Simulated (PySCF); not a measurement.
# EPR parameters of C7H12F

Species: C₇H₁₂F (doublet state).
Geometry (GFN2-xTB, Å), atoms numbered from 1 in this order:
```
atom  x, y, z in Å
C1     2.216   -1.234    0.042
C2     1.026   -0.361    0.132
C3     0.902    0.980   -0.497
C4    -0.381    1.563    0.107
C5    -1.232    0.341    0.477
C6    -2.038   -0.139   -0.726
F7    -2.832   -1.208   -0.378
C8    -0.199   -0.715    0.897
H9     1.971   -2.197   -0.419
H10    2.618   -1.461    1.035
H11    2.998   -0.760   -0.547
H12    1.773    1.614   -0.301
H13    0.818    0.904   -1.591
H14   -0.140    2.118    1.013
H15   -0.900    2.235   -0.577
H16   -1.935    0.565    1.283
H17   -1.387   -0.483   -1.534
H18   -2.714    0.641   -1.093
H19   -0.022   -0.662    1.981
H20   -0.548   -1.731    0.691
```

The hyperfine couplings belong to this conformer and change with its torsions.

As a line formula: `C[C]1CC[C@@H](CF)C1` [radical].

Computed, not measured: UKS B3LYP, pcH-1 on C F H, non-relativistic, mean-field spin-orbit, GIAO (PySCF). Geometry: GFN2-xTB, one conformer, isolated molecule. GFN2-xTB frequencies show an imaginary mode (44i cm⁻¹), so this geometry is no minimum at that level. A GFN2-xTB geometry isn't a minimum of the functional, and hyperfine couplings can be far from their values at a DFT geometry. No stability test was run, so a lower SCF solution isn't excluded.

| Quantity | Value |
| --- | --- |
| g1, g2, g3 | 2.00217, 2.00287, 2.00292 |
| g_iso | 2.00265 |
| Form of g | close to axial: the two nearest values differ by 7 % of g3 − g1 |
| ⟨S²⟩ | 0.7542 (exact 0.7500) |
| α and β electrons | 32, 31 |
| HOMO–LUMO gap, α and β orbitals | 5.61, 7.52 eV |
| Total energy | -373.79142 Eh |
| Basis functions | 320 |

Hyperfine couplings atom by atom, in MHz; T1 to T3 are the principal values of the dipolar part:

```csv
atom,isotope,a_iso,T1,T2,T3,Mulliken spin population
C1,13C,-33.5,-1.8,-0.5,2.3,-0.08
C2,13C,91.0,-80.9,-80.3,161.2,0.97
C3,13C,-35.1,-1.8,-0.2,2.0,-0.09
C4,13C,1.8,-1.1,-0.7,1.8,0.01
C5,13C,2.4,-1.2,-0.7,1.8,0.01
C6,13C,-0.8,-0.5,-0.4,0.9,0.00
F7,19F,8.9,-3.4,-3.2,6.6,0.00
C8,13C,-33.6,-1.7,-0.4,2.1,-0.09
H9,1H,100.1,-4.6,-4.1,8.7,0.04
H10,1H,101.1,-4.6,-4.0,8.6,0.04
H11,1H,3.1,-4.8,-3.7,8.5,0.00
H12,1H,83.3,-4.4,-3.8,8.3,0.04
H13,1H,132.2,-4.9,-3.9,8.8,0.06
H14,1H,-2.0,-2.8,-2.3,5.1,0.00
H15,1H,-1.2,-1.9,-1.5,3.4,0.00
H16,1H,-1.2,-1.9,-1.5,3.4,0.00
H17,1H,0.2,-3.1,-2.7,5.8,0.00
H18,1H,-0.2,-1.1,-1.0,2.1,0.00
H19,1H,127.6,-4.8,-3.8,8.6,0.06
H20,1H,75.1,-4.4,-3.9,8.3,0.03
```

The Mulliken spin populations are largest on C2 (+0.97), C3 (-0.09), C8 (-0.09) and C1 (-0.08). C2 is the only atom above +0.15. The angles at C2 add up to 360.0°, so it is planar.

Axes: g3 points within 2° of the C1–C2 bond.

Under fast tumbling the dipolar parts average out, and these isotropic splittings remain (the largest six): 1 × 1H (H13, I = 1/2, 2 lines) with 4.72 mT, 1 × 1H (H19, I = 1/2, 2 lines) with 4.55 mT, 1 × 1H (H12, I = 1/2, 2 lines) with 2.97 mT, 1 × 1H (H20, I = 1/2, 2 lines) with 2.68 mT, 3 × 1H (H9/H10/H11, I = 1/2, 4 lines) with 2.43 mT and 1 × 19F (F7, I = 1/2, 2 lines) with 0.32 mT.

Means are taken over nuclei equivalent by connectivity, which assumes that they swap fast. The three 1H nuclei of mean +68.1 MHz run from 3.1 to 101.1 MHz in the frozen geometry.

The 13C coupling of C2 (91.0 MHz) shows only in satellite lines or after enrichment, since that isotope makes up about 1.07 % of natural carbon.

The spin density at the nucleus, in bohr⁻³, is negative for C3 (-0.0312), C8 (-0.0299) and C1 (-0.0298), for instance. A restricted open-shell determinant has no negative spin density anywhere; here it arises because α and β orbitals differ (spin polarisation).

Timing: the PySCF run behind this (20 atoms in its input) needed 1.9 min (wall time) on one thread of Arm Neoverse V1, with a peak memory of 1.1 GiB. The host was shared with other jobs.
